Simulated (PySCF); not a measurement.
Choosing a molecule for a target property.

Species are written as SMILES; each is one conformer at its optimised geometry, gas phase, non-relativistic unless stated. Electronic properties by PySCF.

The conformers computed, where there is a choice (atom-mapped SMILES and torsion angles):
- `[CH:1]#[C:2]/[C:3](=[CH:4]/[F:5])[CH2:6][CH2:7][CH3:8]`: C2–C3–C6–C7 58°, C3–C6–C7–C8 64°
- `[CH3:1][C:2]([CH3:3])([CH2:4][C:5]#[N:6])[O:7][SiH3:8]`: C1–C2–C4–C5 60°, C1–C2–O7–Si8 -174°
- `[O:1]=[CH:2][c:3]1[cH:4][cH:5][s:6][cH:7]1`: O1–C2–C3–C4 180°
- `[O:1]=[C:2]1[O:3][CH:4]=[C:5]([SiH2:6][CH2:7][Cl:8])[CH2:9][O:10]1`: C4–C5–Si6–C7 116°, C5–Si6–C7–Cl8 64°
- `[O:1]=[S:2](=[O:3])([OH:4])[CH2:5][O:6][SiH:7]1[CH2:8][CH2:9][CH2:10]1`: O1–S2–C5–O6 -37°, S2–C5–O6–Si7 15°, C5–O6–Si7–C8 173°, H–O4–S2–O1 15°
- `[CH3:1][C@@H:2]([F:3])[SiH:4]([O:5][SiH3:6])[O:7][SiH3:8]`: C1–C2–Si4–O5 44°, C2–Si4–O5–Si6 159°, C2–Si4–O7–Si8 -136°

Task: Wanted: dipole moment between 1.5 D and 2 D (PBE0/pcSseg-1) and HOMO energy above -8 eV (PBE0/pcSseg-1), at GFN2-xTB geometries. Which candidate meets both?
A. `CC(C)(CC#N)O[SiH3]`
B. `O=C1OC=C([SiH2]CCl)CO1`
C. `C#C/C(=C/F)CCC`
D. `FC1=Cc2ccccc2CC1`
E. `O=Cc1ccsc1`
F. `O=S(=O)(O)CO[SiH]1CCC1`

Result: F. Computed values:
| species | dipole moment | HOMO energy |
| --- | --- | --- |
| C#C/C(=C/F)CCC | 0.92 D | -6.92 eV |
| FC1=Cc2ccccc2CC1 | 1.43 D | -6.28 eV |
| O=S(=O)(O)CO[SiH]1CCC1 | 1.59 D | -7.25 eV |
| CC(C)(CC#N)O[SiH3] | 3.05 D | -8.45 eV |
| O=Cc1ccsc1 | 3.25 D | -7.46 eV |
| O=C1OC=C([SiH2]CCl)CO1 | 5.92 D | -7.79 eV |

Task: Wanted: HOMO–LUMO gap above 8 eV (PBE0/pcSseg-1) and smallest rotational constant above 0.5 GHz (GFN2-xTB), at GFN2-xTB geometries. Which candidate meets both?
A. `CC(C)(CC#N)O[SiH3]`
B. `C1c2ccccc2CCC=1F`
C. `C[C@@H](F)[SiH](O[SiH3])O[SiH3]`
D. `O=C1OC=C([SiH2]CCl)CO1`
E. `C#C/C(=C/F)CCC`
F. `O=CC1=CSC=C1`

Result: A. Computed values:
| species | HOMO–LUMO gap | smallest rotational constant |
| --- | --- | --- |
| C1c2ccccc2CCC=1F | 5.45 eV | 0.625 GHz |
| O=CC1=CSC=C1 | 5.64 eV | 1.236 GHz |
| C#C/C(=C/F)CCC | 6.30 eV | 1.130 GHz |
| O=C1OC=C([SiH2]CCl)CO1 | 6.77 eV | 0.428 GHz |
| C[C@@H](F)[SiH](O[SiH3])O[SiH3] | 7.77 eV | 0.535 GHz |
| CC(C)(CC#N)O[SiH3] | 8.54 eV | 0.902 GHz |

Cost: 7 timed runs behind this (PBE0/pcSseg-1 NMR shielding; inputs of 11 to 20 atoms) needed 12 to 91 s of wall time each (median 58 s), on one thread of various Arm Neoverse and Intel Xeon processors (where recorded). Some hosts were shared with other jobs.
